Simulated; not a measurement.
One composition, many first guesses: HfBr4, drawn as [Br][Hf]([Br])([Br])[Br]. Multiplicity 1 throughout.

Atoms are numbered as in this geometry, which each start damages in one way:

```xyz
5

Hf    -0.0001    -0.0012     0.0011
Br     1.9611    -0.5812    -1.4256
Br     0.7424     0.2993     2.3621
Br    -1.0204     2.1189    -0.8227
Br    -1.6829    -1.8358    -0.1150
```
Charge 0, spin multiplicity 1.

Method: PBE0/def2-TZVP with def2 ECPs, restricted.

```tsv
	start	first stationary point	final structure	point group	ΔE (kcal/mol)
A	every atom displaced at random, sigma 0.10 A	minimum	same bonds	Td	0.0
B	every atom displaced at random, sigma 0.30 A	minimum	same bonds	Td	0.0
C	all coordinates scaled by 0.88	not tested	same bonds	Td	0.1
D	every atom displaced at random, sigma 0.20 A	minimum	same bonds	Td	0.0
E	all coordinates scaled by 1.25	minimum	same bonds	Td	0.0
F	positions of Hf1 and Br5 exchanged	minimum	same bonds	Td	0.0
G	bond Hf1-Br4 stretched by 0.9 A	minimum	same bonds	Td	0.0
```

ΔE is the electronic energy of the final structure above the lowest one found. Bonds are judged by distance (1.2 times the sum of covalent radii, 1.32 for bridging hydrogen, 1.5 where pieces are held stiffly; atoms across a flat four-ring of two O, N, S or halogen bridges, and doubly bridged s-block atoms, are not joined). These are local relaxations, not a global search.
Spin–orbit coupling is left out, which matters for heavy atoms.
